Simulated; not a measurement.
Task: Coulomb parameter of the 4f shell of neutral praseodymium in the model configuration [Xe] 4f1 5d2 6s2, as a second difference U = [E(n + 0.25) + E(n - 0.25) - 2 E(n)] / (0.25)^2 with all orbitals relaxed. "Bare": the charge of the atom changes with n. "Screened": the 5d shell takes up the change at fixed total charge, which measures U(4f,4f) + U(5d,5d) - 2 U(4f,5d). Calculated with a radial shooting solver on a logarithmic mesh with Libxc functionals: scalar-relativistic Kohn-Sham, PBE, spin-unpolarised, spherical densities, finite nucleus; Fermi nuclear charge, rms radius 4.8919 fm. Estimate both.

Result: U(bare) = 14.146 eV, U(screened by 5d) = 5.497 eV, against the Slater integral F0(4f,4f) = 26.277 eV with frozen orbitals. The step up makes a negative ion, whose loosely bound charge lowers the bare value.

Time and hardware: 5 timed runs behind this took 0.19 to 0.2 s of wall time each (median 0.19 s), on one thread (processor not recorded).
